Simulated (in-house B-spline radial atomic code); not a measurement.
Ionisation energies along the 70-electron series, configuration [Xe] 4f14 5d2, as differences of self-consistent energies. Dirac energy differences include first-order Breit, QED and recoil terms. NIST's values go from ground level to ground level; the uncertainty of those that are theory runs from under 0.1 % in few-electron ions to several per cent in heavy many-electron ones. Computed with a radial B-spline atomic code at the basis-set limit: Dirac-Hartree-Fock, average of the configuration, finite nuclei.

| ion | configuration after | ionisation energy (eV) | IE/(q+1)² (eV) | Breit and QED recoil part (eV) | tabulated value (eV) | tabulated kind | computed minus tabulated (eV) |
| --- | --- | --- | --- | --- | --- | --- | --- |
| Pb12+ | [Xe] 4f14 5d1 | 221.2 | 1.3091 | -0.044989 | 224 | tabulated theory | -2.8 |
| Bi13+ | [Xe] 4f14 5d1 | 248.6 | 1.2683 | -0.056983 | 252 | tabulated theory | -3.4 |
| Po14+ | [Xe] 4f14 5d1 | 277.2 | 1.2319 | -0.07019 | 281 | tabulated theory | -3.8 |
| At15+ | [Xe] 4f14 5d1 | 307.0 | 1.1991 | -0.084626 | 311 | tabulated theory | -4.0 |
| Rn16+ | [Xe] 4f14 5d1 | 338.0 | 1.1695 | -0.10034 | 342 | tabulated theory | -4.0 |
| Fr17+ | [Xe] 4f14 5d1 | 370.2 | 1.1425 | -0.11735 | 375 | tabulated theory | -4.8 |
| Ra18+ | [Xe] 4f14 5d1 | ? | ? | ? | ? | tabulated theory | ? |
| Ac19+ | [Xe] 4f14 5d1 | 438.2 | 1.0954 | -0.1554 | 444 | tabulated theory | -5.8 |
| Th20+ | [Xe] 4f14 5d1 | 473.9 | 1.0747 | -0.17652 | 480 | tabulated theory | -6.1 |
| Pa21+ | [Xe] 4f14 5d1 | 510.9 | 1.0556 | -0.19905 | 518 | tabulated theory | -7.1 |
| U22+ | [Xe] 4f14 5d1 | ? | ? | ? | ? | tabulated theory | ? |
| Np23+ | [Xe] 4f14 5d1 | 588.3 | 1.0214 | -0.24855 | 596 | tabulated theory | -7.7 |
| Pu24+ | [Xe] 4f14 5d1 | 628.8 | 1.006 | -0.2756 | 637 | tabulated theory | -8.2 |
| Am25+ | [Xe] 4f14 5d1 | 670.4 | 0.99173 | -0.30421 | 680 | tabulated theory | -9.6 |
| Cm26+ | [Xe] 4f14 5d1 | 713.2 | 0.97832 | -0.33439 | 723 | tabulated theory | -9.8 |
| Bk27+ | [Xe] 4f14 5d1 | 757.2 | 0.96575 | -0.36624 | 768 | tabulated theory | -10.8 |
| Cf28+ | [Xe] 4f14 5d1 | 802.3 | 0.95394 | -0.39976 | 814 | tabulated theory | -11.7 |
| Es29+ | [Xe] 4f14 5d1 | 848.5 | 0.94282 | -0.43499 | 861 | tabulated theory | -12.5 |
| Fm30+ | [Xe] 4f14 5d1 | ? | ? | ? | ? | tabulated theory | ? |
| Md31+ | [Xe] 4f14 5d1 | 944.6 | 0.92242 | -0.51075 | 958 | tabulated theory | -13.4 |
| No32+ | [Xe] 4f14 5d1 | 994.3 | 0.91304 | -0.55134 | 1010 | tabulated theory | -15.7 |

(1) Fill in the row of Ra18+.

(2) Fill in the row of U22+.

(3) Fill in the row of Fm30+.

Where a p, d or f electron is removed, the computed value is a mean over both j, so part of the spin-orbit splitting enters the gap to the tabulated one, beside averaging over terms, missing correlation and the tabulated value's own uncertainty.

Answers

(1) ionisation energy (eV): 403.6; IE/(q+1)² (eV): 1.118; Breit and QED recoil part (eV): -0.1357; tabulated value (eV): 409; computed minus tabulated (eV): -5.4.

(2) ionisation energy (eV): 549.0; IE/(q+1)² (eV): 1.0378; Breit and QED recoil part (eV): -0.22306; tabulated value (eV): 557; computed minus tabulated (eV): -8.0.

(3) ionisation energy (eV): 896.0; IE/(q+1)² (eV): 0.93233; Breit and QED recoil part (eV): -0.47198; tabulated value (eV): 909; computed minus tabulated (eV): -13.0.

Time and hardware: 42 timed runs behind this took 0.72 to 2.4 s of wall time each (median 1.2 s), on one thread (processor not recorded).
